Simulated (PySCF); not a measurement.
Isomers of C6H9FOSi. Computed with TDDFT B3LYP/def2-SVPD, vertical, gas phase, core orbitals frozen in the response in PySCF. Geometries: PBE0-D3(BJ)/def2-SVP; one conformer of each isolated species. Triplets are in the Tamm–Dancoff approximation.

**Question.** Rank by computed lowest singlet excitation energy, lowest first.
A. `CC#C[Si@@]1(F)CCCO1`
B. `CC#C[Si@@H]1OCC[C@H]1F`
C. `C=C[Si@@H](C#CCF)OC`
D. `C#C[C@@H]1COC[C@H](F)[SiH2]1`

**Answer.** C (5.31 eV), B (5.63 eV), A (5.86 eV), D (6.15 eV).

```csv
SMILES,S1 (eV),f (S1),gap (eV),HOMO (eV),α (au),S1 mainly
C=C[Si@@H](C#CCF)OC,5.31,0.001,6.55,-7.80,105.5,H→L (77%)
CC#C[Si@@H]1OCC[C@H]1F,5.63,0.003,6.97,-7.50,100.2,H→L (71%)
CC#C[Si@@]1(F)CCCO1,5.86,0.000,7.35,-7.62,97.2,H-1→L (46%)
C#C[C@@H]1COC[C@H](F)[SiH2]1,6.15,0.005,7.27,-7.31,100.0,H→L+2 (28%)
```

H and L stand for HOMO and LUMO.

- `C=C[Si@@H](C#CCF)OC`: Löwdin shares by element: HOMO carbon 71% or more, oxygen 6% (atoms not listed hold the other 23%); LUMO carbon 66% or more (atoms not listed hold the other 34%).
- `CC#C[Si@@H]1OCC[C@H]1F`: Löwdin shares by element: HOMO carbon 64% or more, silicon 8% (atoms not listed hold the other 28%); LUMO carbon 44% or more, silicon 23%, oxygen 6% (atoms not listed hold the other 26%).
- `CC#C[Si@@]1(F)CCCO1`: Löwdin shares by element: HOMO carbon 60% or more, oxygen 19% (atoms not listed hold the other 21%); LUMO carbon 60% or more, silicon 17% (atoms not listed hold the other 23%).
- `C#C[C@@H]1COC[C@H](F)[SiH2]1`: Löwdin shares by element: HOMO carbon 72% or more, silicon 8% (atoms not listed hold the other 21%); LUMO carbon 24% or more, silicon 22% (atoms not listed hold the other 54%).

Run times: 4 timed runs behind this (TDDFT B3LYP/def2-SVPD; inputs of 18 atoms) took 5.4 to 6.9 min of wall time each, on one thread of AMD EPYC 7R43 or Arm Neoverse V1. The hosts were shared with other jobs, which can slow a run.
